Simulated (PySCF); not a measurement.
Intended: C4H5N, charge +1, doublet, geometry from GFN2-xTB (a state made from the parent by changing its charge; the spin is typed, not shown lowest), MP2/STO-3G (PySCF).

PySCF was given this input:
```python
from pyscf import gto, scf, mp

mol = gto.M(
    atom='''
C 
C  1 1.372856
C  2 1.423281 1 106.889949
N  3 1.350320 2 108.564457 1 0.000001
C  4 1.350320 3 109.091187 2 -0.000001
H  1 1.073409 2 127.832912 3 180.000000
H  2 1.073409 1 127.832913 6 0.000001
H  3 1.077607 4 122.888248 5 -180.000000
H  10 1.014144 5 125.454407 1 180.000000
H  5 1.077607 4 122.888248 9 0.000000
''',
    basis='sto-3g',
    charge=1,
    spin=1,
    verbose=5,
)

mf = scf.UHF(mol)
mf.kernel()

pt = mp.MP2(mf)
pt.kernel()
print('E(MP2) = %.10f' % pt.e_tot)
```

It wrote (shortened):

```
Traceback (most recent call last):
  File "input.py", line 3, in <module>
  File "site-packages/pyscf/gto/mole.py", line 119, in M
  File "site-packages/pyscf/gto/mole.py", line 2558, in build
  File "site-packages/pyscf/gto/mole.py", line 392, in format_atom
  File "site-packages/pyscf/gto/mole.py", line 4069, in from_zmatrix
IndexError: list index out of range
```

Question: What went wrong, and how is it mended?

Answer: Row 9 of the Z-matrix refers to an atom that comes later. The program stops before any SCF cycle: `IndexError: list index out of range`. Mend: refer to earlier atoms only.
```diff
 H  3 1.077607 4 122.888248 5 -180.000000
-H  10 1.014144 5 125.454407 1 180.000000
+H  4 1.014144 5 125.454407 1 180.000000
 H  5 1.077607 4 122.888248 9 0.000000
```
The mended run converges to -206.30381 Eh.
